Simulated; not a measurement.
Reaction (hydrogenolysis of the Al–O bond): `C[CH2][Al]([CH3])[OH]` + H₂ → `C[CH2][AlH][CH3]` + H₂O

Computed with an electronic-structure code on PBE0-D4/def2-TZVP structures; ΔE is electronic, products minus reactants. CBS: MP2 limit from def2 TZ/QZ plus the TZ coupled-cluster correction, frozen cores. This one scheme is used for every species. Functionals use def2-TZVPP. Each species was taken in one conformer, which may not be the lowest.

```tsv
level	ΔE (kJ/mol)
PBE0-D4	119.1
LC-ωPBE	120.2
CCSD(T)/def2-SVP	122.8
HF/def2-TZVPP	112.9
MP2/def2-TZVPP	133.3
CCSD/def2-TZVPP	122.9
HF/CBS(def2)	113.1
MP2/CBS(def2)	133.0
```

(1) What does CCSD(T)/CBS give? (Estimate.)

(2) What do rigid-rotor, harmonic-oscillator terms from PBE0-D4/def2-TZVP frequencies (298.15 K, 1 bar) make of the CCSD(T)/CBS value? (An estimate is asked.)

Largest T1 diagnostic among the species: 0.011.

## Answers

(1) The program gave: +125.7 kJ/mol. The listed levels differ from it by -6.6, -5.5, -2.9, -12.8, 7.6, -2.8, -12.6, 7.3 kJ/mol.

(2) Computed: ΔZPE = +10.1 kJ/mol, ΔH = +133.7 kJ/mol, ΔS = 27 J/(mol·K), ΔG = +125.7 kJ/mol. Modes under 50 cm⁻¹ make the entropy rough.

From r2SCAN to r2SCAN0 (25 % exact exchange), in def2-TZVPP and without D4, ΔE moves by −5.1 kJ/mol. Leaving LDA and LC-ωPBE aside and taking each functional with its dispersion term where it has one, the values, not all of them listed here, spread over 15.8 kJ/mol, from B97M-V to r2SCAN-D4.

CCSD(T)/CBS has its own doubt, a few kJ/mol and more with outer-core shells, so smaller differences from it don't rank the levels.

Wall-clock times of runs on species here (2 to 14 atoms): PBE0-D4/def2-TZVPP single point (4 runs), 0.05 to 2.9 s each; r2SCAN-D4/def2-TZVPP single point (4 runs), 0.2 to 3 s each; PBE0-D4/def2-TZVP relaxation (4 runs), 0.15 to 35 s each; PBE0-D4/def2-TZVP vibrational analysis (4 runs), 0.15 s to 2.3 min each. They ran on 2 to 4 threads of Intel Xeon at 2.8 GHz (where recorded). Some hosts were shared, so the times are rough. The program was a development build.
